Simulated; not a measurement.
The numbers below are computed, except where a source is named.
Polarisability of neutral thorium, [Rn] 6d2 7s2, at imaginary frequency. Level of theory: non-relativistic Kohn-Sham, LB94 model potential, spin-polarised, spherical densities, point nucleus; open shells are filled with parallel spins first (spin-orbit coupling, left out, can overturn this in heavy ions); relativity is left out, which matters for an element this heavy (a radial shooting solver on a logarithmic mesh with Libxc functionals). Response by self-consistent Sternheimer equations with the Hartree and adiabatic LDA kernel.

| w (hartree) | alpha1(iw) (bohr^3) |
|---|---|
| 0.00266 | 172.7 |
| 0.0143 | 170.4 |
| 0.0360 | 158.8 |
| 0.0697 | 131.2 |
| 0.118 | 93.86 |
| 0.186 | 60.91 |
| 0.280 | 38.35 |
| 0.413 | 24.26 |
| 0.605 | 15.38 |
| 0.892 | 9.488 |
| 1.35 | 5.492 |
| 2.12 | 2.900 |
| 3.59 | 1.350 |
| 6.94 | 0.4924 |
| 17.5 | 0.1115 |

Static values: alpha1 = 172.8 bohr^3 (25.60 angstrom^3; uncoupled 359.6). C6 = 3095, triple-dipole C9 = 374900 atomic units. One-pole (London) frequency 4 C6 / (3 alpha1^2) = 0.138 hartree, against 0.221 for minus the highest occupied eigenvalue. Recommended static value: 217 bohr^3 (Schwerdtfeger and Nagle, 2023 table).

The run behind this took 2.6 s of wall time on one thread (processor not recorded).
